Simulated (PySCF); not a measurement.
All values below come from PySCF with M06-2X/def2-TZVP // B3LYP-D3(BJ)/def2-TZVP.

```python
import json, numpy as np
from pyscf import gto, dft
from fastk import lowrank_exchange
atoms = """
C      1.500375    -0.457319     0.134818
B      0.004652    -0.000576    -0.008296
C     -1.121516    -1.059704    -0.290897
C     -0.372528     1.516138     0.145364
H      1.793789    -1.153410    -0.656995
H      2.230649     0.352351     0.184351
H      1.586891    -1.033687     1.066493
H     -1.782539    -1.110355     0.584123
H     -1.769020    -0.734927    -1.112748
H     -0.769147    -2.070432    -0.503073
H     -1.439597     1.721773     0.247762
H     -0.026370     2.034173    -0.760276
H      0.164360     1.995975     0.969373
"""
def scf(charge, spin, dm0=None):
    mol = gto.M(atom=atoms, basis='def2-tzvp', ecp={}, charge=charge, spin=spin, verbose=4, max_memory=5040)
    mf = dft.KS(mol, xc='m062x').density_fit(auxbasis="def2-universal-jkfit")
    mf.grids.level = 4
    mf.conv_tol = 1e-8
    mf.max_cycle = 60
    mf.kernel(dm0)
    if not mf.converged:
        mf = mf.newton().run(mf.mo_coeff, mf.mo_occ).undo_soscf()
    return mf
mf = scf(0, 0)
lowrank_exchange(mf)  # same exchange matrices as the stock routine, built faster for response steps
e, occ = np.ravel(mf.mo_energy), np.ravel(mf.mo_occ)
ev = 27.211386245988
occupied, empty = np.sort(e[occ > 0]) * ev, np.sort(e[occ == 0]) * ev
print("highest occupied levels (eV):", np.round(occupied[-6:], 3))
print("lowest empty levels (eV):", np.round(empty[:6], 3))
res = dict(converged=bool(mf.converged), energy=mf.e_tot, dispersion=float(mf.get_dispersion()) if mf.do_disp() else 0.0, nlc=bool(mf.do_nlc()), nao=mf.mol.nao, cycles=mf.cycles,
           occupied=occupied[-8:].tolist(), empty=empty[:8].tolist(), dipole=mf.dip_moment().tolist(), s2=float(mf.spin_square()[0]),
           mulliken=mf.mulliken_pop(verbose=3)[1].tolist(), meta_lowdin=mf.mulliken_meta(verbose=3)[1].tolist())
mf.grids = dft.gen_grid.Grids(mf.mol).set(level=2).build()  # coarser grid for the response steps
for singlet, n in ((True, 6), (False, 3)):
    td = mf.TDA(); td.singlet = singlet; td.nstates = n; td.conv_tol = 1e-4; td.kernel(); td.analyze(verbose=3)
    res["singlets" if singlet else "triplets"] = dict(e=(td.e * ev).tolist(), converged=np.ravel(td.converged).tolist(), f=td.oscillator_strength().tolist() if singlet else None)
dm = mf.make_rdm1()
res["vertical"] = []
for charge, spin in [(1, 1)]:
    ion = scf(charge, spin, np.array([dm / 2, dm / 2]) if dm.ndim == 2 else dm.sum(0))
    res["vertical"].append(dict(charge=charge, spin=spin, energy=ion.e_tot, converged=bool(ion.converged), s2=float(ion.spin_square()[0]), homo=float(np.ravel(ion.mo_energy)[np.ravel(ion.mo_occ) > 0].max() * ev)))
json.dump(res, open("result.json", "w"))
```

Output (fastk is a local helper that only speeds up exchange builds; the second block of atomic charges is the meta-Löwdin one):

```
nuclear repulsion = 112.706056092517
number of shells = 80
number of NR pGTOs = 256
number of NR cGTOs = 178
basis = def2-tzvp
ecp = {}

******** <class 'pyscf.df.df_jk.DFRKS'> ********
method = DFRKS
initial guess = minao
damping factor = 0
level_shift factor = 0
DIIS = <class 'pyscf.scf.diis.CDIIS'>
diis_start_cycle = 1
diis_space = 8
diis_damp = 0
SCF conv_tol = 1e-08
SCF conv_tol_grad = None
SCF max_cycles = 60
direct_scf = False
XC library pyscf.dft.libxc version 7.1.2
    S. Lehtola, C. Steigemann, M. J. T. Oliveira, and M. A. L. Marques,  SoftwareX 7, 1–5 (2018)
XC functionals = m062x
    Y. Zhao and D. G. Truhlar,  Theor. Chem. Acc. 120, 215 (2008)
    Y. Zhao and D. G. Truhlar,  Theor. Chem. Acc. 120, 215 (2008)
radial grids:
    Treutler-Ahlrichs [JCP 102, 346 (1995); DOI:10.1063/1.469408] (M4) radial grids

becke partition: Becke, JCP 88, 2547 (1988); DOI:10.1063/1.454033
grids dens level: 4
symmetrized grids: False
small_rho_cutoff = 0
Initial guess from minao.
tot grids = 255304
******** <class 'pyscf.df.df.DF'> ********
auxbasis = def2-universal-jkfit
init E= -144.780657622313
  HOMO = -0.357673602956973  LUMO = -0.0547278878647433  gap/eV = 8.24357
cycle= 1 E= -144.529455949799  delta_E= 0.251  |g|= 0.411  |ddm|=  2.3
  HOMO = -0.297267755205952  LUMO = 0.0570281538443177  gap/eV = 9.64088
cycle= 2 E= -144.546491522109  delta_E= -0.017  |g|= 0.327  |ddm|= 0.59
  HOMO = -0.363023429743998  LUMO = 0.0225037830866128  gap/eV = 10.49073
cycle= 3 E= -144.573739793753  delta_E= -0.0272  |g|= 0.0241  |ddm|= 0.313
  HOMO = -0.358577108809197  LUMO = 0.0283845285570406  gap/eV = 10.52976
cycle= 4 E= -144.573925634019  delta_E= -0.000186  |g|= 0.00433  |ddm|= 0.0315
  HOMO = -0.359387927093239  LUMO = 0.0273196797776746  gap/eV = 10.52285
cycle= 5 E= -144.573930529911  delta_E= -4.9e-06  |g|= 0.00171  |ddm|= 0.0074
  HOMO = -0.359164426217573  LUMO = 0.0276825992233979  gap/eV = 10.52664
cycle= 6 E= -144.573931444911  delta_E= -9.15e-07  |g|= 0.000138  |ddm|= 0.00152
  HOMO = -0.35918008614522  LUMO = 0.027681053711977  gap/eV = 10.52703
cycle= 7 E= -144.573931453151  delta_E= -8.24e-09  |g|= 2.96e-05  |ddm|= 0.00037
  HOMO = -0.35918421054398  LUMO = 0.027679106441734  gap/eV = 10.52709
Extra cycle  E= -144.573931453496  delta_E= -3.44e-10  |g|= 1.19e-05  |ddm|= 5.73e-05
converged SCF energy = -144.573931453496
highest occupied levels (eV): [-12.955 -11.99  -11.972 -11.62   -9.779  -9.774]
lowest empty levels (eV): [0.753 1.27  2.667 2.67  3.234 3.572]
Dipole moment(X, Y, Z, Debye): -0.00933,  0.00370,  0.01870
 ** Mulliken atomic charges  **
charge of    0C =     -0.49148
charge of    1B =      0.19787
charge of    2C =     -0.49341
charge of    3C =     -0.49257
charge of    4H =      0.14421
charge of    5H =      0.13227
charge of    6H =      0.14959
charge of    7H =      0.14910
charge of    8H =      0.14620
charge of    9H =      0.13109
charge of   10H =      0.13278
charge of   11H =      0.15019
charge of   12H =      0.14416
 ** Mulliken atomic charges  **
charge of    0C =     -0.46267
charge of    1B =      0.29331
charge of    2C =     -0.46295
charge of    3C =     -0.46249
charge of    4H =      0.12287
charge of    5H =      0.10963
charge of    6H =      0.13280
charge of    7H =      0.13049
charge of    8H =      0.12543
charge of    9H =      0.10886
charge of   10H =      0.10979
charge of   11H =      0.13310
charge of   12H =      0.12186
tot grids = 93184

******** <class 'pyscf.tdscf.rks.TDA'> for <class 'pyscf.df.df_jk.DFRKS'> ********
nstates = 6 singlet
deg_eia_thresh = 1.000e-03
wfnsym = None
conv_tol = 0.0001
eigh lindep = 1e-12
eigh level_shift = 0
eigh max_cycle = 100

Excitation energies (eV)
[6.41011229 6.41131441 8.3342545  8.33778574 9.01112554 9.63388623]

** Singlet excitation energies and oscillator strengths **
Excited State   1:      6.41011 eV    193.42 nm  f=0.0002
Excited State   2:      6.41131 eV    193.38 nm  f=0.0003
Excited State   3:      8.33425 eV    148.76 nm  f=0.0746
Excited State   4:      8.33779 eV    148.70 nm  f=0.0730
Excited State   5:      9.01113 eV    137.59 nm  f=0.0076
Excited State   6:      9.63389 eV    128.70 nm  f=0.1539

******** <class 'pyscf.tdscf.rks.TDA'> for <class 'pyscf.df.df_jk.DFRKS'> ********
nstates = 3 triplet
deg_eia_thresh = 1.000e-03
wfnsym = None
conv_tol = 0.0001
eigh lindep = 1e-12
eigh level_shift = 0
eigh max_cycle = 100

Excitation energies (eV)
[6.01920971 6.0265737  8.20026927]

** Triplet excitation energies and oscillator strengths **
Excited State   1:      6.01921 eV    205.98 nm  f=0.0000
Excited State   2:      6.02657 eV    205.73 nm  f=0.0000
Excited State   3:      8.20027 eV    151.20 nm  f=0.0000

nuclear repulsion = 112.706056092517
number of shells = 80
number of NR pGTOs = 256
number of NR cGTOs = 178
basis = def2-tzvp
ecp = {}

******** <class 'pyscf.df.df_jk.DFUKS'> ********
method = DFUKS
initial guess = minao
damping factor = 0
level_shift factor = 0
DIIS = <class 'pyscf.scf.diis.CDIIS'>
diis_start_cycle = 1
diis_space = 8
diis_damp = 0
SCF conv_tol = 1e-08
SCF conv_tol_grad = None
SCF max_cycles = 60
direct_scf = False
number electrons alpha = 16  beta = 15
XC library pyscf.dft.libxc version 7.1.2
    S. Lehtola, C. Steigemann, M. J. T. Oliveira, and M. A. L. Marques,  SoftwareX 7, 1–5 (2018)
XC functionals = m062x
    Y. Zhao and D. G. Truhlar,  Theor. Chem. Acc. 120, 215 (2008)
    Y. Zhao and D. G. Truhlar,  Theor. Chem. Acc. 120, 215 (2008)
radial grids:
    Treutler-Ahlrichs [JCP 102, 346 (1995); DOI:10.1063/1.469408] (M4) radial grids

becke partition: Becke, JCP 88, 2547 (1988); DOI:10.1063/1.454033
grids dens level: 4
symmetrized grids: False
small_rho_cutoff = 0
tot grids = 255304
******** <class 'pyscf.df.df.DF'> ********
auxbasis = def2-universal-jkfit
init E= -144.573931453496
  alpha nocc = 16  HOMO = -0.359181662754932  LUMO = 0.0276811500159835

WARN: beta  nocc = 15  HOMO -0.359358462401618 >= LUMO -0.359181662754932

WARN: HOMO -0.359181662754932 >= LUMO -0.359181662754932

cycle= 1 E= -144.127809786474  delta_E= 0.446  |g|= 0.263  |ddm|= 0.437
  alpha nocc = 16  HOMO = -0.65970100870809  LUMO = -0.277535383587658
  beta  nocc = 15  HOMO = -0.650074541438325  LUMO = -0.531866571151088
  HOMO = -0.650074541438  LUMO = -0.531866571151  gap/eV = 3.21660
cycle= 2 E= -144.140912410565  delta_E= -0.0131  |g|= 0.247  |ddm|= 0.426
  alpha nocc = 16  HOMO = -0.608526529432464  LUMO = -0.209411405723433
  beta  nocc = 15  HOMO = -0.592783984185505  LUMO = -0.452570030939036
  HOMO = -0.592783984186  LUMO = -0.452570030939  gap/eV = 3.81542
cycle= 3 E= -144.174122247193  delta_E= -0.0332  |g|= 0.027  |ddm|= 0.151
  alpha nocc = 16  HOMO = -0.598446536303371  LUMO = -0.204260316268314
  beta  nocc = 15  HOMO = -0.582561815483217  LUMO = -0.443867175232509
  HOMO = -0.582561815483  LUMO = -0.443867175233  gap/eV = 3.77407
cycle= 4 E= -144.174452388769  delta_E= -0.00033  |g|= 0.0151  |ddm|= 0.0311
  alpha nocc = 16  HOMO = -0.600479997566335  LUMO = -0.204151462430151
  beta  nocc = 15  HOMO = -0.584023139587142  LUMO = -0.441844372967477
  HOMO = -0.584023139587  LUMO = -0.441844372967  gap/eV = 3.86888
cycle= 5 E= -144.174606150888  delta_E= -0.000154  |g|= 0.00366  |ddm|= 0.0125
  alpha nocc = 16  HOMO = -0.600403716821457  LUMO = -0.204563904366164
  beta  nocc = 15  HOMO = -0.583866456011922  LUMO = -0.441589348691753
  HOMO = -0.583866456012  LUMO = -0.441589348692  gap/eV = 3.87156
cycle= 6 E= -144.174627575706  delta_E= -2.14e-05  |g|= 0.00135  |ddm|= 0.0058
  alpha nocc = 16  HOMO = -0.600624272498344  LUMO = -0.204984281888812
  beta  nocc = 15  HOMO = -0.584072631808009  LUMO = -0.441564872964602
  HOMO = -0.584072631808  LUMO = -0.441564872965  gap/eV = 3.87783
cycle= 7 E= -144.17463172958  delta_E= -4.15e-06  |g|= 0.000552  |ddm|= 0.00266
  alpha nocc = 16  HOMO = -0.600596990110279  LUMO = -0.204951608404169
  beta  nocc = 15  HOMO = -0.584041835769515  LUMO = -0.441541671658534
  HOMO = -0.58404183577  LUMO = -0.441541671659  gap/eV = 3.87763
cycle= 8 E= -144.174632461944  delta_E= -7.32e-07  |g|= 0.000188  |ddm|= 0.00109
  alpha nocc = 16  HOMO = -0.600592314976488  LUMO = -0.204968704422924
  beta  nocc = 15  HOMO = -0.584039213390007  LUMO = -0.441536333421084
  HOMO = -0.58403921339  LUMO = -0.441536333421  gap/eV = 3.87770
cycle= 9 E= -144.174632575085  delta_E= -1.13e-07  |g|= 8.4e-05  |ddm|= 0.000453
  alpha nocc = 16  HOMO = -0.600593218224699  LUMO = -0.204964683646974
  beta  nocc = 15  HOMO = -0.584040038416376  LUMO = -0.441537341547217
  HOMO = -0.584040038416  LUMO = -0.441537341547  gap/eV = 3.87770
cycle= 10 E= -144.174632605102  delta_E= -3e-08  |g|= 5.14e-05  |ddm|= 0.000206
  alpha nocc = 16  HOMO = -0.600592270025739  LUMO = -0.204960742860173
  beta  nocc = 15  HOMO = -0.584037884502923  LUMO = -0.441534266212404
  HOMO = -0.584037884503  LUMO = -0.441534266212  gap/eV = 3.87772
cycle= 11 E= -144.174632634354  delta_E= -2.93e-08  |g|= 6.49e-05  |ddm|= 0.000231
  alpha nocc = 16  HOMO = -0.600591436154648  LUMO = -0.204959181831775
  beta  nocc = 15  HOMO = -0.5840367466995  LUMO = -0.44153311597422
  HOMO = -0.584036746699  LUMO = -0.441533115974  gap/eV = 3.87772
cycle= 12 E= -144.17463264099  delta_E= -6.64e-09  |g|= 6.15e-05  |ddm|= 5.14e-05
  alpha nocc = 16  HOMO = -0.600593857201499  LUMO = -0.204960428727677
  beta  nocc = 15  HOMO = -0.584038300533294  LUMO = -0.441534469424209
  HOMO = -0.584038300533  LUMO = -0.441534469424  gap/eV = 3.87773
Extra cycle  E= -144.174632661908  delta_E= -2.09e-08  |g|= 4.79e-05  |ddm|= 0.000165
converged SCF energy = -144.174632661908  <S^2> = 0.75334099  2S+1 = 2.0033382
```

Cost: very roughly 19 core-minutes.
